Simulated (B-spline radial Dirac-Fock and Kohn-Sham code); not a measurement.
Atomic californium: differential elastic cross section for electrons at 337 eV

Model: relativistic (Dirac) partial waves in the static field of the Dirac-Fock atom with Furness-McCarthy exchange, without polarisation or absorption potentials. Program: a radial atomic solver.

The run's input, task.json:

```json
{"items": [{
  "Z": 98,
  "q": 0,
  "cfg": [[1, 0, 2], [2, 0, 2], [2, 1, 6], [3, 0, 2], [3, 1, 6], [3, 2, 10], [4, 0, 2], [4, 1, 6], [4, 2, 10], [4, 3, 14], [5, 0, 2], [5, 1, 6], [5, 2, 10], [5, 3, 10], [6, 0, 2], [6, 1, 6], [7, 0, 2]],
  "A": 251,
  "rrms": 5.8435,
  "do": "elastic",
  "energies": [[337.0, 0]],
  "theta": [5, 10, 15, 20, 25, 30, 35, 40, 45, 50, 55, 60, 65, 70, 75, 80, 85, 90, 95, 100, 105, 110, 115, 120, 125, 130, 135, 140, 145, 150, 155, 160, 165, 170, 175]
}]}
```

Launch: `python xray2_run.py task.json out`

```csv
θ (°),dσ/dΩ (a₀²/sr),Sherman function
5,91.0,-0.004
10,22.6,-0.012
15,7.27,-0.007
20,5.23,0.031
25,4.71,0.062
30,3.56,0.089
35,1.95,0.127
40,0.623,0.194
45,0.0803,-0.134
50,0.293,-0.366
55,0.863,-0.172
60,1.33,-0.104
65,1.42,-0.066
70,1.12,-0.034
75,0.646,0.011
80,0.232,0.125
85,0.0354,0.756
90,0.0576,0.114
95,0.189,-0.111
100,0.297,-0.154
105,0.304,-0.199
110,0.227,-0.277
115,0.140,-0.385
120,0.116,-0.324
125,0.174,-0.108
130,0.268,-0.009
135,0.317,0.028
140,0.268,0.049
145,0.140,0.081
150,0.0203,0.250
155,0.0275,-0.108
160,0.239,-0.041
165,0.642,-0.021
170,1.12,-0.011
175,1.51,-0.005
```

The total elastic cross section is 16.6 a₀², the first transport cross section 4.53 a₀² and the second, weighted with (3/2) sin²θ, 6.41 a₀². The mean deflection is ⟨1 − cos θ⟩ = 0.273, and 8.9 % of the collisions scatter beyond 90°.

On this grid of angles the cross section has minima near 45°, 85°, 120°, 150°, from interference among the few low partial waves with large phase shifts.

Values without a named source are computed, but for edge energies of neutral atoms, which are taken from tables.
